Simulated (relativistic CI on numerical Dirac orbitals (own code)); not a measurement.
**Electric-dipole lines of Mt⁸³⁺**

These numbers are calculated, not measured: Dirac-Coulomb-Breit CI, KLI orbitals optimised for each configuration, a model potential for QED, unscaled Slater integrals (own radial code, finite nucleus).

CI space (outside the closed core [Ne]): 3s2.3p6.3d8, 3s2.3p5.3d9, 3s2.3p4.3d10, 3s.3p6.3d9, 3p6.3d10, 3s.3p5.3d10, 3s2.3p6.3d7.4s, 3s2.3p6.3d7.4p, 3s2.3p6.3d7.4d, 3s2.3p4.3d9.4s, 3s2.3p5.3d8.4s, 3s2.3p6.3d7.4f, 3s2.3p4.3d9.4p, 3s2.3p6.3d6.4s2, 3s2.3p5.3d8.4p, 3s2.3p4.3d9.4d, 3s2.3p6.3d6.4s.4p, 3s.3p5.3d9.4s, 3s2.3p5.3d8.4d, 3s2.3p6.3d6.4s.4d, 3s2.3p6.3d7.5s, 3s2.3p6.3d6.4p2, 3s2.3p5.3d7.4s2, 3s2.3p5.3d8.4f, 3s.3p5.3d9.4p, 3s2.3p6.3d7.5p, 3s.3p6.3d8.4s, 3s2.3p6.3d6.4p.4d, 3s2.3p5.3d7.4s.4p, 3s2.3p6.3d7.5d, 3s.3p5.3d9.4d, 3s2.3p6.3d7.5f, 3s2.3p6.3d7.5g, 3s.3p6.3d8.4p, 3p6.3d9.4s, 3s2.3p4.3d8.4s2. Levels of other configurations are missing.

| λ vac (Å) | Lower | Upper | A (s⁻¹) | log gf | S velocity/length |
| --- | --- | --- | --- | --- | --- |
| 2.1531 | 3s2.3p6.3d8 3F_4 [1] | 3s2.3p6.3d7.4f 3G°_5 [342] | 1.41e+15 | 1.03 | 0.97 |
| 2.1567 | 3s2.3p6.3d8 1D_2 [2] | 3s2.3p6.3d7.4f 3D°_3 [343] | 1.58e+15 | 0.89 | 0.97 |
| 2.1582 | 3s2.3p6.3d8 3F_4 [1] | 3s2.3p6.3d7.4f 3F°_4 [338] | 6.67e+14 | 0.62 | 0.96 |
| 2.1598 | 3s2.3p6.3d8 3F_4 [1] | 3s2.3p6.3d7.4f 3G°_5 [336] | 3.63e+14 | 0.45 | 0.97 |
| 2.1626 | 3s2.3p6.3d8 1D_2 [2] | 3s2.3p6.3d7.4f 1D°_2 [340] | 6.58e+14 | 0.36 | 0.97 |
| 2.1629 | 3s2.3p6.3d8 3F_4 [1] | 3s2.3p6.3d7.4f 3F°_4 [330] | 6.52e+14 | 0.61 | 0.96 |
| 2.1641 | 3s2.3p6.3d8 1S_0 [3] | 3s2.3p6.3d7.4f 3D°_1 [344] | 1.33e+15 | 0.45 | 0.96 |
| 2.1666 | 3s2.3p6.3d8 1D_2 [2] | 3s2.3p6.3d7.4f 3D°_2 [335] | 3.74e+14 | 0.12 | 0.96 |
| 2.1681 | 3s2.3p6.3d8 1D_2 [2] | 3s2.3p6.3d7.4f 3P°_1 [331] | 9.14e+14 | 0.29 | 0.96 |
| 2.1702 | 3s2.3p6.3d8 3F_4 [1] | 3s2.3p6.3d7.4f 3D°_3 [325] | 4.92e+14 | 0.39 | 0.96 |
| 2.4816 | 3s2.3p6.3d8 3F_4 [1] | 3s2.3p5.3d8.4s 3D°_3 [117] | 1.42e+14 | -0.04 | 1.00 |
| 2.4919 | 3s2.3p6.3d8 3F_2 [8] | 3s2.3p5.3d8.4s 3G°_3 [358] | 2.67e+14 | 0.24 | 0.99 |
| 2.4935 | 3s2.3p6.3d8 3F_3 [4] | 3s2.3p5.3d8.4s 3D°_2 [175] | 2.27e+14 | 0.02 | 1.00 |
| 2.4958 | 3s2.3p6.3d8 1G_4 [6] | 3s2.3p6.3d7.4p 1G°_4 [192] | 2.30e+14 | 0.29 | 1.00 |
| 2.4987 | 3s2.3p6.3d8 3F_4 [1] | 3s2.3p5.3d8.4s 3F°_4 [98] | 2.42e+14 | 0.31 | 0.99 |
| 2.5008 | 3s2.3p6.3d8 1G_4 [6] | 3s2.3p5.3d8.4s 1H°_5 [184] | 2.29e+14 | 0.37 | 0.99 |
| 2.5035 | 3s2.3p6.3d8 3F_3 [4] | 3s2.3p5.3d8.4s 3G°_4 [168] | 1.78e+14 | 0.18 | 0.99 |
| 2.5047 | 3s2.3p6.3d8 3F_4 [1] | 3s2.3p5.3d8.4s 5F°_5 [94] | 6.85e+13 | -0.15 | 0.99 |
| 2.5077 | 3s2.3p6.3d8 1D_2 [2] | 3s2.3p5.3d8.4s 3D°_3 [97] | 1.43e+14 | -0.03 | 0.99 |
| 2.5103 | 3s2.3p6.3d8 3F_4 [1] | 3s2.3p5.3d8.4s 3G°_5 [92] | 1.54e+14 | 0.20 | 0.99 |
| 2.7201 | 3s2.3p6.3d8 3F_4 [1] | 3s2.3p6.3d7.4p 3G°_5 [69] | 7.47e+13 | -0.04 | 0.99 |
| 2.7282 | 3s2.3p6.3d8 3F_4 [1] | 3s2.3p6.3d7.4p 5D°_4 [63] | 5.98e+13 | -0.22 | 0.99 |
| 4.1224 | 3s2.3p5.3d9 3F°_3 [15] | 3s2.3p4.3d10 1D_2 [59] | 1.70e+14 | 0.33 | 0.91 |
| 4.1402 | 3s2.3p6.3d8 1G_4 [6] | 3s2.3p5.3d9 3F°_3 [21] | 1.16e+14 | 0.32 | 0.99 |
| 4.3824 | 3s2.3p5.3d9 3F°_4 [10] | 3s.3p6.3d9 3D_3 [23] | 1.25e+14 | 0.40 | 0.90 |
| 10.836 | 3s2.3p6.3d7.4p 3F°_4 [32] | 3s2.3p6.3d7.4d 3D_3 [157] | 3.64e+13 | 0.65 | 0.95 |
| 10.894 | 3s2.3p6.3d7.4p 3F°_4 [32] | 3s2.3p6.3d7.4d 3F_4 [156] | 1.94e+13 | 0.49 | 1.00 |
| 10.979 | 3s2.3p6.3d7.4p 3G°_5 [33] | 3s2.3p6.3d7.4d 3G_5 [155] | 1.77e+13 | 0.55 | 1.00 |
| 10.987 | 3s2.3p6.3d7.4p 3D°_2 [35] | 3s2.3p6.3d7.4d 3F_3 [158] | 2.48e+13 | 0.50 | 1.03 |
| 10.995 | 3s2.3p6.3d7.4p 3F°_3 [37] | 3s2.3p6.3d7.4d 3G_4 [162] | 2.39e+13 | 0.59 | 1.04 |
| 11.025 | 3s2.3p6.3d7.4p 3G°_5 [33] | 3s2.3p6.3d7.4d 3H_6 [154] | 2.25e+13 | 0.73 | 1.05 |
| 11.033 | 3s2.3p6.3d7.4p 3I°_5 [62] | 3s2.3p6.3d7.4d 3K_6 [289] | 2.18e+13 | 0.71 | 1.06 |
| 11.067 | 3s2.3p6.3d7.4p 3I°_6 [66] | 3s2.3p6.3d7.4d 3K_7 [294] | 2.19e+13 | 0.78 | 1.07 |
| 11.226 | 3s2.3p6.3d7.4s 3F_4 [27] | 3s2.3p5.3d8.4s 3D°_3 [126] | 3.09e+13 | 0.61 | 0.93 |
| 11.371 | 3s2.3p6.3d7.4s 1H_5 [48] | 3s2.3p6.3d7.4p 1G°_4 [235] | 2.69e+13 | 0.67 | 0.91 |
| 11.465 | 3s2.3p6.3d8 3F_4 [1] | 3s2.3p5.3d9 3D°_3 [12] | 1.09e+13 | 0.18 | 0.97 |
| 11.535 | 3s2.3p6.3d7.4s 5F_5 [26] | 3s2.3p6.3d7.4p 3G°_5 [116] | 1.88e+13 | 0.62 | 0.99 |
| 11.566 | 3s2.3p6.3d7.4s 3H_6 [46] | 3s2.3p6.3d7.4p 3H°_6 [213] | 1.52e+13 | 0.60 | 0.99 |
| 11.571 | 3s2.3p6.3d7.4s 3P_2 [28] | 3s2.3p6.3d7.4p 3D°_3 [122] | 2.06e+13 | 0.46 | 1.03 |
| 11.601 | 3s2.3p6.3d7.4s 3D_3 [30] | 3s2.3p6.3d7.4p 3F°_4 [125] | 2.00e+13 | 0.56 | 1.05 |
| 11.660 | 3s2.3p6.3d7.4s 5F_5 [26] | 3s2.3p6.3d7.4p 5G°_6 [109] | 2.04e+13 | 0.73 | 1.04 |
| 11.674 | 3s2.3p6.3d7.4s 5F_5 [42] | 3s2.3p6.3d7.4p 5G°_6 [196] | 1.98e+13 | 0.72 | 1.05 |
| 11.680 | 3s2.3p6.3d7.4s 5F_4 [40] | 3s2.3p6.3d7.4p 5G°_5 [187] | 1.62e+13 | 0.56 | 1.03 |
| 11.709 | 3s2.3p6.3d7.4s 3H_6 [46] | 3s2.3p6.3d7.4p 3I°_7 [204] | 1.97e+13 | 0.78 | 1.05 |
| 11.751 | 3s2.3p6.3d8 1G_4 [6] | 3s2.3p5.3d9 3F°_3 [15] | 6.69e+12 | -0.01 | 0.96 |

Terms are leading LS components. Brackets give the number of a level in order of energy, since labels repeat. The list gives strong lines, with weight on those to low levels, among the lowest 400 of 7894 levels, so that lines to higher ones, which can be the strongest, are missing. Levels whose partners in the same complex of configurations lie outside the list can be far off, and so can their lines. Rates are taken at the computed energies, electric ones in the length gauge. A velocity-to-length ratio far from 1 marks an uncertain rate.

At this charge energies of transitions that change n are usually good to better than 1 %, and those within a shell (Δn = 0) to a few per cent.

LS names give the leading component of a level, which can be under half, so a name can repeat, a term be missing and a line seem to break the LS rules.

Timing: the run behind this took 10 s of wall time on one thread (processor not recorded).
